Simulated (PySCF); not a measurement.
Isomers of C3H12BPSi.

All values: CAM-B3LYP/def2-SVPD (PySCF) at PBE0-D3(BJ)/def2-SVP geometries, gas phase, one conformer each. Core orbitals are frozen in the response; Δα² is half the sum of the squared differences of the principal polarisabilities.

Question: Rank by polarisability anisotropy Δα, highest first.
A. `[CH3:1][CH2:2][B:3]([CH3:4])[PH:5][SiH3:6]` with C1–C2–B3–C4 16°, C2–B3–P5–Si6 -124°
B. `[BH2:1][PH:2][SiH2:3][CH2:4][CH2:5][CH3:6]` with H–B1–P2–Si3 -46° and 142°, B1–P2–Si3–C4 177°, P2–Si3–C4–C5 172°, Si3–C4–C5–C6 62°
C. `[CH3:1][CH2:2][C@H:3]([SiH3:4])[BH:5][PH2:6]` with C1–C2–C3–Si4 -176°, C2–C3–B5–P6 -146°, C3–B5–P6–H -137° and -35°
D. `[CH3:1][CH2:2][CH2:3][BH:4][PH:5][SiH3:6]` with C1–C2–C3–B4 -65°, C2–C3–B4–P5 149°, C3–B4–P5–Si6 -135°

Answer: B (7.27 Å³), A (5.21 Å³), D (4.89 Å³), C (4.35 Å³).

All values together:

```csv
SMILES,μ (D),HOMO (eV),LUMO (eV),α (Å³),Δα (Å³),ΔSCF removal energy (eV)
CC[C@H]([SiH3])BP,0.91,-8.52,-0.32,16.08,4.35,9.32
CCCBP[SiH3],0.98,-8.47,-0.30,16.17,4.89,9.15
BP[SiH2]CCC,1.93,-8.40,-0.51,16.38,7.27,9.11
CCB(C)P[SiH3],1.17,-8.31,0.11,16.10,5.21,8.97
```

Conformers: `[CH3:1][CH2:2][C@H:3]([SiH3:4])[BH:5][PH2:6]` with C1–C2–C3–Si4 -176°, C2–C3–B5–P6 -146°, C3–B5–P6–H -137° and -35°; `[CH3:1][CH2:2][CH2:3][BH:4][PH:5][SiH3:6]` with C1–C2–C3–B4 -65°, C2–C3–B4–P5 149°, C3–B4–P5–Si6 -135°; `[BH2:1][PH:2][SiH2:3][CH2:4][CH2:5][CH3:6]` with H–B1–P2–Si3 -46° and 142°, B1–P2–Si3–C4 177°, P2–Si3–C4–C5 172°, Si3–C4–C5–C6 62°; `[CH3:1][CH2:2][B:3]([CH3:4])[PH:5][SiH3:6]` with C1–C2–B3–C4 16°, C2–B3–P5–Si6 -124°.

Timing: 4 timed runs behind this (TDDFT CAM-B3LYP/def2-SVPD; inputs of 18 atoms) took 99 s to 3.2 min of wall time each, on one thread of Arm Neoverse V1 or Intel Xeon 6975P-C. The hosts were shared with other jobs.
